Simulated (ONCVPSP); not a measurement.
**Building the ONCV potential for C (PBE, scalar-relativistic).**

* Element: carbon (C)
* Generator: ONCVPSP 4.0.1
* Type: optimised norm-conserving Vanderbilt (ONCV)
* Functional: PBE
* Relativity: scalar-relativistic
* Frozen core: [He]
* Valence charge: 4
* Reference configuration: 2s2 (charge +2)
* Partial waves: 2s: rc 1.05 bohr, ncon 4, nbas 8, qcut 5.5 1/bohr, 2 projectors, debl 1.2 Ha; p scattering state at 0.36 Ha: rc 0.85 bohr, ncon 4, nbas 7, qcut 10.3 1/bohr, 2 projectors, debl 1.2 Ha
* Local potential: polynomial inside 0.70 bohr (lpopt 1, dvloc0 0 Ha)
* Core correction: none

In the s channel the program set the typed energies aside and used -1.484, 0.250 Ha. In the p channel the program set the typed energies aside and used 0.050, 1.250 Ha.

All-electron outer shells of the reference configuration (PBE, scalar-relativistic, ld1.x):

```json
{"shell": "1s", "level (eV)": "-308.54", "outermost node (bohr)": "–", "outermost maximum (bohr)": "0.17"}
{"shell": "2s", "level (eV)": "-40.38", "outermost node (bohr)": "0.37", "outermost maximum (bohr)": "1.13"}
```

Calculated quality:

```
Cutoffs needed      : 39 Ha and 141 Ha (the cutoffs (Ha) at which the residual kinetic energy of the hardest occupied pseudo-wave falls to 1 and 0.1 mHa per electron)
Ghost test          : no bound ghost flagged; no localised positive-energy state flagged
Configuration tests : 1 of 4 tests not solved or not reliable
```

Generation and tests took about 2.2 s on one core of a shared server CPU.
